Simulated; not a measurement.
Reactions of C2H7NSi (`CN=C[SiH3]`).

Calculated with an electronic-structure code (gas phase, PBE0-D4/def2-TZVP geometries, no zero-point term in ΔE). CCSD(T)/CBS is the MP2 limit (def2-TZVPP, def2-QZVPP) plus CCSD(T) − MP2 in def2-TZVPP, frozen cores. This one scheme is used for every species, atoms too. Double bonds are as drawn, so ΔE can hold a change between cis and trans. DFT in def2-TZVPP. Open shells (•) are unrestricted, without spin–orbit coupling. Spin–orbit coupling would lower the free atoms: a little for C, Si. Bonds to Ge are less sure, by a few kJ/mol each and by 10 to 20 or more in all where they break to atoms, as the def2 sets lack core-valence functions. Scalar relativity is left out up to krypton. Each species was taken in one conformer, which may not be the lowest. Close contacts that the SMILES don't draw, and that count in the energies: Si···N 2.31 Å in `C1NC[SiH2]1`.

```tsv
reaction	ωB97X-V (eV)	B2PLYP (eV)	CCSD(T)/CBS(def2) (eV)
`C/N=C\[SiH3]` → 2 C• + 7 H• + N• + Si•	40.79	40.23	40.57
`C/N=C\[SiH3]` → `C1NC[SiH2]1`	-0.10	0.07	-0.02
`C/N=C\[SiH3]` → `C/C=N\[SiH3]`	-0.89	-0.92	-0.89
`C/N=C\[SiH3]` + HCl → `C/N=C/Cl` + SiH₄	0.16	0.14	0.24
`C/N=C\[SiH3]` → `CN1C[SiH2]1`	0.07	0.16	0.12
`C/N=C\[SiH3]` → `N/C=C/[SiH3]`	-0.61	-0.64	-0.61
`C/N=C\[SiH3]` + `C#CN` → `C#CN[SiH3]` + `C=NC`	-0.70	-0.75	-0.72
`C/N=C\[SiH3]` → `[CH2]` (triplet) + `N=C[SiH3]`	4.43	4.23	4.31
`C/N=C\[SiH3]` + `C[O][GeH]([OH])[Cl]` → `C[O][GeH]([Cl])[O][SiH3]` + `C=NC`	-1.24	-1.26	-1.26
`C/N=C\[SiH3]` → `CC[Si]N`	-1.14	-1.17	-1.25
```

Largest T1 diagnostic: 0.013, for `C/C=N\[SiH3]`.

Wall times of runs on species here (2 to 13 atoms): PBE0-D4/def2-TZVPP single point (16 runs), 0.2 to 6 s each on 2 to 4 threads, plus one NVIDIA H100 GPU for one of the runs; PBE0-D4/def2-TZVP vibrational analysis (15 runs), 1.5 s to 4.2 min each on 2 to 4 threads. They ran on various AMD EPYC, Arm Neoverse and Intel Xeon processors (where recorded). Some hosts and some GPUs were shared, and the program was a development build.
